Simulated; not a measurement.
Reactions of `CSB1O[SiH]1N`.

Computed with an electronic-structure code on PBE0-D4/def2-TZVP structures; ΔE is electronic, products minus reactants. CCSD(T)/CBS is the MP2 limit (def2-TZVPP, def2-QZVPP) plus CCSD(T) − MP2 in def2-TZVPP, frozen cores. This one scheme is used for every species, atoms too. Open shells (•) are unrestricted, without spin–orbit coupling. Spin–orbit coupling would lower the free atoms: a little for B, C, O, S, Si. For Mg outer-core shells are correlated without core-valence functions, so the limit isn't a true one: a few kJ/mol of doubt a bond, and 10 to 20 or more in all where bonds break to atoms. Each species was taken in one conformer, which may not be the lowest.

Task: Order these by ΔE at CCSD(T)/CBS, lowest first. (An estimate is asked.)
A. `CSB1O[SiH]1N` + `[CH3][Mg][OH]` → `CB1O[SiH]1N` + `C[S][Mg][OH]`
B. `CSB1O[SiH]1N` + H₂ → `N[SiH]1BO1` + CH₃SH
C. `CSB1O[SiH]1N` + CH₄ → `CB1O[SiH]1N` + CH₃SH
D. `CSB1O[SiH]1N` + `[SiH]O[SiH3]` → `N[SiH]1BO1` + `CS[Si]O[SiH3]`
E. `CSB1O[SiH]1N` → B• + C• + 6 H• + N• + O• + S• + Si•

Result: A (-13.7 kcal/mol), D (-10.4 kcal/mol), B (+14.1 kcal/mol), C (+16.7 kcal/mol), E (+1081.7 kcal/mol).

Largest T1 diagnostic: 0.015, for `N[SiH]1BO1`.

Wall-clock times of runs on species here (2 to 12 atoms): PBE0-D4/def2-TZVPP single point (10 runs), 0.05 to 5.5 s each; PBE0-D4/def2-TZVP vibrational analysis (9 runs), 0.15 s to 3.8 min each. They ran on 2 to 4 threads of various AMD EPYC, Arm Neoverse and Intel Xeon processors (where recorded). Some hosts were shared with other jobs. The program was a development build.
